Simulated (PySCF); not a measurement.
## Radial density of No(75+) (nobelium, charge +75)

UHF, [Ar] 3d9, 2D determinant. Calculation: PySCF 2.14, in an uncontracted even-tempered set (16 s from 25 bohr⁻², ratio 2.5; 10 p from 33 bohr⁻², ratio 2.5; 7 d from 33 bohr⁻², ratio 2.5; 4 f from 130 bohr⁻², ratio 2.7; 3 g from 200 bohr⁻², ratio 2.7); no relativity, point nucleus.

| r (bohr) | 4πr²ρ (e/bohr) | 4πr²(ρα − ρβ) |
| --- | --- | --- |
| 0.000266 | 0.6414 | 0.0000 |
| 0.000447 | 1.749 | 0.0000 |
| 0.000751 | 4.650 | 0.0000 |
| 0.00126 | 11.85 | -0.0001 |
| 0.00213 | 28.13 | -0.0001 |
| 0.00358 | 59.28 | -0.0003 |
| 0.00601 | 102.7 | -0.0003 |
| 0.0101 | 131.2 | 0.0019 |
| 0.0170 | 122.7 | 0.0367 |
| 0.0286 | 144.4 | 0.4033 |
| 0.0481 | 181.4 | 2.6723 |
| 0.0810 | 140.0 | 8.1038 |
| 0.136 | 137.2 | 6.9475 |
| 0.229 | 19.85 | 0.7395 |
| 0.385 | 0.1407 | 0.0046 |

A non-relativistic calculation at this Z misses sizeable relativistic shifts. Spin-orbit coupling, absent here, splits the open shell strongly.
